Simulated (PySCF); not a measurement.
C7H6O, SMILES c1cc(ccc1)C=O (GFN2-xTB optimised geometry):

```
14

O     -0.897    -2.855     0.000
C     -1.399    -1.760     0.000
C     -0.667    -0.489     0.000
C     -1.356     0.724     0.000
C     -0.657     1.916     0.000
C      0.730     1.907     0.000
C      1.422     0.705     0.000
C      0.728    -0.489     0.000
H     -2.502    -1.639     0.000
H     -2.437     0.725     0.000
H     -1.190     2.855     0.000
H      1.273     2.841     0.000
H      2.502     0.704     0.000
H      1.243    -1.438     0.000
```

Calculation: PBE/def2-TZVP in PySCF 2.14.0.

### Question
What are the frontier orbital energies and the dipole moment?

### Answer
HOMO-2 -6.88 eV, HOMO-1 -6.78 eV, HOMO -5.87 eV, LUMO -2.81 eV, LUMO+1 -1.57 eV; dipole moment 3.34 D.

On the same geometry PBE0/def2-TZVP (PySCF 2.14.0) gives HOMO-2 -7.85 eV, HOMO-1 -7.75 eV, HOMO -7.52 eV, LUMO -1.90 eV, LUMO+1 -0.63 eV; dipole moment 3.43 D.

Meta-Löwdin charges at PBE/def2-TZVP: O1 -0.37, C2 0.24, C3 -0.04, C4 -0.11, C5 -0.12, C6 -0.10, C7 -0.11, C8 -0.10, H9 0.06, H10 0.12, H11 0.13, H12 0.13, H13 0.13, H14 0.14.
